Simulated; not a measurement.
Reaction (formal exchange of groups at a C–N bond): `NC(S)N[SiH3]` + CH₄ → `CC(S)N[SiH3]` + NH₃

Isolated molecules relaxed with PBE0-D4/def2-TZVP; ΔE leaves out vibrations. CCSD(T)/CBS is the MP2 limit (def2-TZVPP, def2-QZVPP) plus CCSD(T) − MP2 in def2-TZVPP, frozen cores. This one scheme is used for every species. Functionals use def2-TZVPP. B3LYP here is the variant with VWN-RPA as its local correlation; programs differ in this. One conformer a species, not always the lowest.

Problem. Is it downhill or uphill in electronic energy at CCSD(T)/CBS, and by how much? (Best estimate.)

Solution. The program gave: Downhill: ΔE = -15.8 kJ/mol.

Problem. What do these levels give: r2SCAN-D4, PBE0-D4, r2SCAN, B3LYP, SCS-MP2/def2-TZVPP, CCSD/def2-TZVPP, CCSD(T)/def2-TZVPP, HF/def2-QZVPP, MP2/def2-QZVPP, SCS-MP2/def2-QZVPP, MP2/CBS(def2), CCSD/CBS(def2)? (An estimate is asked.)

Solution. The calculation gave: r2SCAN-D4 -8.5, PBE0-D4 -10.3, r2SCAN -8.1, B3LYP -7.0, SCS-MP2/def2-TZVPP -13.7, CCSD/def2-TZVPP -13.6, CCSD(T)/def2-TZVPP -13.3, HF/def2-QZVPP -10.3, MP2/def2-QZVPP -16.6, SCS-MP2/def2-QZVPP -15.4, MP2/CBS(def2) -17.4, CCSD/CBS(def2) -16.1 kJ/mol.

Largest T1 diagnostic among the species: 0.011.

In def2-TZVPP, CCSD(T) changes the Hartree–Fock value by −3.9 kJ/mol (the triples alone add +0.4 kJ/mol) and MP2 changes it by −5.5 kJ/mol.

Wall-clock times of runs on species here (4 to 14 atoms): PBE0-D4/def2-TZVPP single point (4 runs), 0.25 to 4.6 s each; CCSD(T)/def2-TZVPP single point (4 runs), 0.55 s to 9 min each. They ran on 2 to 4 threads of various AMD EPYC and Arm Neoverse processors (where recorded). Some hosts were shared, so the times are rough. The program was a development build.
